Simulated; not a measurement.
S4+, 12 electrons, occupied as [He] 2s2 2p5 3s2 4s1 (not the ground configuration).

Calculated with a radial shooting solver on a logarithmic mesh with Libxc functionals: scalar-relativistic Kohn-Sham, exchange-only PBE, spin-unpolarised, spherical densities, finite nucleus; Fermi nuclear charge, rms radius 3.2611 fm.

Energy parts (hartree):
| part | energy |
|---|---|
| total | -386.92573 |
| kinetic | 388.96058 |
| electron-nucleus | -887.33960 |
| Hartree | 133.58073 |
| exchange | -22.12744 |

Orbitals (lengths in bohr, moments of r in powers of bohr):
[
 {"orbital": "1s", "occ.": "2", "eigenvalue (hartree)": "-92.45265", "<r^2>": "0.01261"},
 {"orbital": "2s", "occ.": "2", "eigenvalue (hartree)": "-11.11250", "<r^2>": "0.2577"},
 {"orbital": "2p", "occ.": "5", "eigenvalue (hartree)": "-9.17236", "<r^2>": "0.2230"},
 {"orbital": "3s", "occ.": "2", "eigenvalue (hartree)": "-2.78625", "<r^2>": "2.134"},
 {"orbital": "4s", "occ.": "1", "eigenvalue (hartree)": "-1.14130", "<r^2>": "9.948"}
]

The highest occupied level is 4s at -31.056 eV. The electron density at the nucleus is 2989 e/bohr^3 (large components only).

Run time: the run behind this took 0.05 s of wall time on one thread (processor not recorded).
